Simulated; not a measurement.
Spin states of [C3H9O3Si]+, started from a rough xTB geometry. Each multiplicity (1, 3) was relaxed separately from this start (or a copy with other small noise):

```xyz
16

C     -0.7247     2.7243    -0.1744
O      0.0947     1.5843    -0.0645
Si    -0.0119    -0.0127     0.0053
O      1.2700    -0.8667     0.2384
C      2.6756    -0.7170     0.4526
O     -1.3912    -0.6867    -0.2085
C     -1.9409    -2.0087    -0.2807
H     -1.2674     2.6540    -1.1168
H     -1.4022     2.7504     0.6446
H     -0.0547     3.5969    -0.1462
H      2.9217     0.0960     1.1791
H      3.0333    -1.6511     0.8095
H      3.2162    -0.4724    -0.4783
H     -3.0456    -1.8602    -0.2309
H     -1.6990    -2.4948    -1.2138
H     -1.6737    -2.6356     0.5845
```

Charge 1. Energies are electronic, without zero-point terms. Only these multiplicities were tried. The multiplicity alone is fixed; the spatial state is the one that the search reached.

Task: Which multiplicity is lowest with PBE0/def2-SVP (unrestricted), and by how much?

Result: Singlet < triplet. The singlet lies lowest; the triplet follows 74.2 kcal/mol above it.

| state | ΔE (kcal/mol) | <S²> | point group | bonding | Hessian |
|---|---|---|---|---|---|
| singlet | 0.0 | 0.00 | C3h | same bonds | minimum |
| triplet | 74.2 | 2.01 | C1 | same bonds | minimum |

- singlet: Bond lengths (Å): C1–O2 1.436, C1–H8 1.098, C1–H9 1.097, C1–H10 1.097, O2–Si3 1.574, Si3–O4 1.574, Si3–O6 1.574, O4–C5 1.436 (the first ones only); angles (°): O2–C1–H8 111.0, O2–C1–H9 107.6, O2–C1–H10 107.6, H8–C1–H9 110.4, H8–C1–H10 110.4, H9–C1–H10 109.8, C1–O2–Si3 137.1, O2–Si3–O4 120.0 (the first ones only).
- triplet: Bonds (Å): C1–O2 1.401, C1–H8 1.102, C1–H9 1.099, C1–H10 1.107, O2–Si3 1.692, Si3–O4 1.609, Si3–O6 1.714, O4–C5 1.423 (the first ones only); angles (°): O2–C1–H8 108.8, O2–C1–H9 113.1, O2–C1–H10 106.9, H8–C1–H9 111.3, H8–C1–H10 106.6, H9–C1–H10 109.8, C1–O2–Si3 133.2, O2–Si3–O4 110.6 (the first ones only).
